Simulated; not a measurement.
C6H13N2 (SMILES CC(=[N])NC(C)(C)C), doublet, at a GFN2-xTB geometry; PBE/STO-3G.

The input:
Input:
```yaml
crystal:
  periodic: [false, false, false]
  atoms:
    - {symbol: C, position_ang: [2.74228400, -0.34274809, 0.39469319]}
    - {symbol: C, position_ang: [1.42094288, 0.23889713, -0.09145925]}
    - {symbol: N, position_ang: [1.38617330, 1.37608805, -0.59202914]}
    - {symbol: N, position_ang: [0.36891448, -0.63959916, 0.04165375]}
    - {symbol: C, position_ang: [-1.01527773, -0.18061702, 0.00783513]}
    - {symbol: C, position_ang: [-1.18264190, 0.73816007, -1.19637824]}
    - {symbol: C, position_ang: [-1.35058931, 0.57847436, 1.29951791]}
    - {symbol: C, position_ang: [-1.90455810, -1.41992406, -0.12405630]}
    - {symbol: H, position_ang: [2.69489381, -0.49942027, 1.47126729]}
    - {symbol: H, position_ang: [3.55140223, 0.34454793, 0.16733843]}
    - {symbol: H, position_ang: [2.91918510, -1.29278391, -0.10538519]}
    - {symbol: H, position_ang: [0.53398216, -1.42442836, 0.65574547]}
    - {symbol: H, position_ang: [-2.11792224, 1.28705894, -1.15101109]}
    - {symbol: H, position_ang: [-0.33568887, 1.44948106, -1.17643746]}
    - {symbol: H, position_ang: [-1.12621123, 0.17753153, -2.12563161]}
    - {symbol: H, position_ang: [-2.39013501, 0.89463855, 1.29794974]}
    - {symbol: H, position_ang: [-0.71721908, 1.45918993, 1.37953714]}
    - {symbol: H, position_ang: [-1.18269689, -0.05333864, 2.17055945]}
    - {symbol: H, position_ang: [-1.61676228, -1.99714300, -0.99938795]}
    - {symbol: H, position_ang: [-2.94349323, -1.12052661, -0.22936580]}
    - {symbol: H, position_ang: [-1.81590816, -2.05368365, 0.75653466]}
basis:
  gaussian:
    orbitals: STO-3G
hamiltonian:
  xc: pbe
magnetization: {spin_polarized: true, initial_magnetization: 1}
accuracy: high
```

Q: Write the output that the program gives for this input, abridged.

A: 
```
Functional definition: PBE
1290 factors; integrals over basis functions are off by at most 1.9e-9 eV
mean field evaluation 1: about -9281.3582 eV, gradient 2.1e1 eV
mean field evaluation 2: about -9269.9036 eV, gradient 4.8e1 eV
mean field evaluation 4: about -9284.0107 eV, gradient 2.3e0 eV
mean field evaluation 8: about -9283.8182 eV, gradient 4.5e-2 eV
mean field evaluation 16: about -9283.8183 eV, gradient 2.1e-5 eV
mean field -9283.81826331 eV, -341.1740283786 hartree, gradient 3.3e-8 eV, S^2 0.755505; 0 other end points of the search recorded, 0 dependent functions left out
reference -9283.81826665 eV, -341.1740285015 hartree; 32, 31 occupied and 21, 22 virtual orbitals, 1290 factors
Total energy: -9283.81826665 eV, -341.1740285015 hartree
```
